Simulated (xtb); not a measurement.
Cl₄MoO, triplet, at a GFN2-xTB geometry (such geometries of metal compounds can be far from the true shape) (the triplet is an excited state: Mo(VI) is d⁰, so the ground state is a singlet; in this geometry two of the Cl atoms are partly bonded to each other).

xtb was given this input:
```
$ xtb mol.xyz --gfn 2 --uhf 2 --grad --json

# file mol.xyz
6

Mo     0.48749864    -0.17709820     0.15070901
O      1.38127443    -0.74911435     1.38941818
Cl    -1.65814993    -0.20351762    -1.22695926
Cl     0.06111374     2.01757753     0.56074168
Cl     1.49379273    -0.55592510    -1.72486824
Cl    -1.75117642    -0.46807367     1.36490205
```

Q: Give the dipole moment at the level GFN2-xTB (xtb).

A: 2.62 D

Q: Predict the total energy from GFN2-xTB.

A: -24.423941 Ha
